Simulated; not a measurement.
Reactions of `C[CH2][Mg][O]C`.

Program: an electronic-structure code. Geometries: PBE0-D4/def2-TZVP. ΔE: electronic, gas phase. CBS: MP2 limit from def2 TZ/QZ plus the TZ coupled-cluster correction, frozen cores. This one scheme is used for every species. DFT in def2-TZVPP. For Mg outer-core shells are correlated without core-valence functions, which leaves a few kJ/mol of doubt a bond. Each species was taken in one conformer, which may not be the lowest.

| reaction | PBE-D4 (kJ/mol) | ωB97X-V (kJ/mol) | PBE0-D4 (kJ/mol) | HF/CBS(def2) (kJ/mol) | CCSD(T)/CBS(def2) (kJ/mol) |
| --- | --- | --- | --- | --- | --- |
| `C[CH2][Mg][O]C` + H–F → `C[CH2][Mg][F]` + CH₃OH | -66 | -67 | -64 | -70 | -58 |
| `C[CH2][Mg][O]C` + HCl → `C[CH2][Mg][Cl]` + CH₃OH | -85 | -88 | -91 | -101 | -82 |
| `C[CH2][Mg][O]C` → `C[CH2][MgH]` + `C=O` | 221 | 228 | 233 | 206 | 237 |
| `C[CH2][Mg][O]C` + `C=C(O)C=N` → `C[CH2][Mg][OH]` + `C=C(C=N)OC` | 32 | 21 | 29 | 21 | 20 |
| `C[CH2][Mg][O]C` + `CN[SiH](O)O` → `CN(C)[SiH](O)O` + `C[O][Mg][CH3]` | 2 | 1 | 3 | 9 | 4 |
| `C[CH2][Mg][O]C` + NH₃ → `C[O][Mg][NH2]` + ethane | -77 | -88 | -81 | -100 | -83 |
| `C[CH2][Mg][O]C` + H₂S → `C[O][Mg][SH]` + ethane | -157 | -166 | -165 | -186 | -162 |
| `C[CH2][Mg][O]C` + `N=CS` → `C/N=C/S` + `C[CH2][Mg][OH]` | -35 | -33 | -35 | -26 | -37 |

Largest T1 diagnostic: 0.015, for `C=O`.

Wall-clock times of runs on species here (2 to 15 atoms): PBE-D4/def2-TZVPP single point (21 runs), 0.2 to 4.7 s each on 2 to 4 threads, plus one NVIDIA H100 GPU for one of the runs; PBE0-D4/def2-TZVP vibrational analysis (18 runs), 1.2 s to 3.8 min each on 2 to 4 threads. They ran on various AMD EPYC and Arm Neoverse processors (where recorded). Some hosts and some GPUs were shared with other jobs. The program was a development build.
